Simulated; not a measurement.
Species: Rh2+. Configuration: [Ar] 3d10 4s2 4p5.5 4d7 5p0.5 (fractional occupations, a model configuration). Calculated with a radial shooting solver on a logarithmic mesh with Libxc functionals: Dirac Kohn-Sham, PBEsol, spin-unpolarised, spherical densities, finite nucleus; open shells are shared between the two j in proportion to 2j + 1; Fermi nuclear charge, rms radius 4.4945 fm.

Normalised radial functions P(r) = r R(r) (large component), r in bohr:

r           4s1/2    4d3/2
0.002667   0.0976   0.0000
0.004108   0.1368   0.0001
0.006328   0.1840   0.0002
0.009748   0.2311   0.0008
0.01514    0.2569   0.0025
0.02331    0.2202   0.0077
0.03591    0.0730   0.0229
0.05576   -0.1929   0.0636
0.08589   -0.4141   0.1524
0.1323    -0.2728   0.3007
0.2038     0.3194   0.4403
0.3164     0.6393   0.3687
0.4874    -0.1200  -0.0754
0.7507    -1.0923  -0.6711
1.166     -0.9462  -0.9031
1.795     -0.2955  -0.6359
2.766     -0.0303  -0.2525
4.26      -0.0007  -0.0472
6.615     0.0000  -0.0026
10.19     0.0000  0.0000

4s1/2: eigenvalue -107.06 eV, 3 radial nodes at r = 0.0412, 0.165, 0.466 bohr, <r> = 0.974 bohr, 90 % of the charge inside 1.41 bohr. 4d3/2: eigenvalue -28.922 eV, 1 radial node at r = 0.461 bohr, <r> = 1.40 bohr, 90 % of the charge inside 2.18 bohr.

The run behind this took 0.12 s on one thread (processor not recorded).
